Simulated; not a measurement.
The numbers below are computed, except where a source is named.
Kinetic energies: the exact non-interacting value of the Kohn-Sham orbitals and orbital-free approximations, in hartree. Species: Mg+ [Ne] 3s1; Bk24+ [Xe] 4f14 5d5; Bh [Rn] 5f14 6d5 7s2. Level of theory: non-relativistic Kohn-Sham, PBE, spin-polarised, spherical densities, point nucleus (a radial shooting solver on a logarithmic mesh with Libxc functionals). Every spin shell is full or empty, so the densities are truly spherical. Functionals are evaluated on that one density, not self-consistently.

| functional | Mg+ | Bk24+ | Bh |
|---|---|---|---|
| exact | 199.333 | 28887.2 | 36733.1 |
| Thomas-Fermi | 183.54 | 27630 | 35194 |
| TF + vW/9 | 198.25 | 28705 | 36504 |
| LC94 | 199.49 | 28901 | 36749 |
| APBEK | 199.76 | 28907 | 36754 |
| revAPBEK | 200.61 | 28943 | 36797 |
| Pearson | 195.36 | 28664 | 36459 |
| PG1 | 255.16 | 32263 | 40810 |
| DePristo-Kress | 199.21 | 28836 | 36662 |
| Ernzerhof | 199.84 | 28762 | 36570 |

Cost: 3 timed runs behind this took 0.18 to 0.52 s of wall time each, on one thread (processor not recorded).
